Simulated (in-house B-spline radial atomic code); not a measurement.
## One electron outside the [Rn] 5f14 core: Sg5+

Computed with a B-spline radial code for spherical atoms, no-pair Dirac-Coulomb Hamiltonian, finite nucleus. Rungs: frozen-core Dirac-Hartree-Fock (DHF); Brueckner orbitals from the second-order correlation potential; the same with the Coulomb interaction screened by the core and the hole-particle interaction summed; Breit and QED terms from differences of relaxed Dirac-Fock atoms, where computed. Partial waves beyond l = 6 are extrapolated. The tables show a selection of states; those near core-excited levels, with erratic corrections or far from their DHF start are never shown.

The lowest nd levels tend to come out too strongly bound in this method, by some 0.05 to 0.2 eV for each d electron where measurements exist, which shifts their lines and rates.

Command:
```bash
python run_mb.py task.json out
```
Settings (nuclear radius in fm, box in bohr, cutoff in hartree):
```
basis_form          2
Z                   106
core_configuration  [Rn] 5f14
rms_radius          5.96664
mass_number         269
speed_of_light      137.036
box_radius          52.675
lmax                6
intervals           67
virtual_cutoff      22472.0
```

Run time, properties included: 4.8 min on 1 thread of Intel(R) Xeon(R) 6975P-C, with other jobs on the host.

Removal energies (eV):

```
state      DHF  second order  screened  Breit + QED    final
6d3/2   57.856       59.9832   59.6167      -0.0109  59.6058
6d5/2  56.0599             ?         ?            ?        ?
7s1/2  53.7207             ?         ?            ?        ?
7p1/2  45.3136       47.1533   46.6022      -0.0859  46.5164
7p3/2  40.2998       41.5528   41.1814      -0.0319  41.1495
```

**Question.** What does correlation do to 7s1/2?

**Answer.** It adds 2.117 eV to the removal energy in second order and 1.477 eV with screening; Breit and QED add -0.116 eV, for a final 55.0814 eV.

**Question.** What does correlation do to 6d5/2?

**Answer.** It adds 1.673 eV to the removal energy in second order and 1.485 eV with screening; Breit and QED add 0.00761 eV, for a final 57.5523 eV.

**Question.** How does the lowest state compare with the NIST ionisation energy?

**Answer.** 6d3/2 is bound by 59.6 eV, without recoil; NIST lists 59.3 ± 0.5 eV (semi-empirical), a difference of +0.31 eV.

Electric-dipole lines from 6d3/2 (reduced matrix elements in atomic units, length form, static core polarisation, sign of DHF taken positive):

| upper | DHF | + core polarisation | + Brueckner | λ (nm) | A (s⁻¹) |
| --- | --- | --- | --- | --- | --- |
| 7p1/2 | 1.75 | 1.459 | 1.429 | 94.721 | 2.43e+09 |
| 7p3/2 | 0.6114 | 0.5439 | 0.5303 | 67.177 | 4.7e+08 |

Magnetic hyperfine constants per unit nuclear g factor (MHz, nucleus as a uniformly magnetised ball; they apply to isotopes with nuclear spin):

```tsv
state	DHF	+ core polarisation	+ Brueckner
7s1/2	136100	150600	156600
7p1/2	39140	43540	48010
7p3/2	1597	2140	2343
```

**Question.** What is the static scalar polarisability of 6d3/2?

**Answer.** 4.387 bohr³: 3.046 from the core and 1.341 from the valence electron, Pauli blocking included.
